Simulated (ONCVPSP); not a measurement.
**calcium: ONCV pseudisation with PBE, scalar-relativistic reference atom.**

ONCVPSP 4.0.1 was run on this input:

```
# ATOM AND REFERENCE CONFIGURATION
# atsym  z   nc   nv     iexc    psfile
  Ca 20.00    5    1        4      upf
#
#   n    l    f
    1    0    2.00
    2    0    2.00
    2    1    6.00
    3    0    2.00
    3    1    6.00
    4    0    2.00
#
# PSEUDOPOTENTIAL AND OPTIMIZATION
# lmax
    2
#
#   l,   rc,      ep,       ncon, nbas, qcut
    0    2.50    0.00    5    8    3.20
    1    2.45    0.34    4    7    3.70
    2    1.95    0.06    5    8    5.60
#
# LOCAL POTENTIAL
# lloc, lpopt,  rc(5),   dvloc0
    4    5    1.65    2.00
#
# VANDERBILT-KLEINMAN-BYLANDER PROJECTORs
# l, nproj, debl
    0    2    0.60
    1    2    3.00
    2    2    2.40
#
# MODEL CORE CHARGE
# icmod, fcfact, rcfact
    3    4.00    1.60
#
# LOG DERIVATIVE ANALYSIS
# epsh1, epsh2, depsh
   -2.00    5.00    0.02
#
# OUTPUT GRID
# rlmax, drl
    6.00    0.01
#
# TEST CONFIGURATIONS
# ncnf
    4
# nvcnf
#   n    l    f
    1
    4    0    1.00
#
    1
    4    0    1.50
#
    2
    4    0    1.00
    4    1    1.00
#
    2
    4    0    0.00
    4    1    2.00
#
```

Command:

```bash
oncvpsp.x < Ca.dat > Ca.out
```

Resulting log (shortened: citation, most of the input echo, consistency checks and plot data are left out):

```
ONCVPSP  (Optimized Norm-Conservinng Vanderbilt PSeudopotential)
scalar-relativistic version 4.0.1

#   n    l    f        energy (Ha)
    1    0    2.00    -1.4513812E+02
    2    0    2.00    -1.5227844E+01
    2    1    6.00    -1.2301412E+01
    3    0    2.00    -1.7305906E+00
    3    1    6.00    -1.0292782E+00
    4    0    2.00    -1.3841232E-01

Reference configufation results
  iterations    22
  all-electron total energy (Ha)   -6.80325146D+02

Begin loop to  construct optimized pseudo wave functions
and semi-local pseudopoentials for all angular momenta

   Wellstate for l =  0  n =  5
     eigenvalue =   0.4616
     asymptotic potential =   0.9616
     half-point radius =  5.8972

Calculating optimized projector #   1

 for l=   0

    Fraction of norm inside rc  0.129141
    Optimizing pswf for qcut=   3.19 a_B^-1,  ecut=   5.09 Ha

optimize: ERROR ps0norm > uunorm, code will stop
```

The run stopped because the continuity conditions at rc already need more norm inside rc than the all-electron wave has, so norm conservation cannot be met.

The run took about 0.54 s on one core of a shared server CPU.
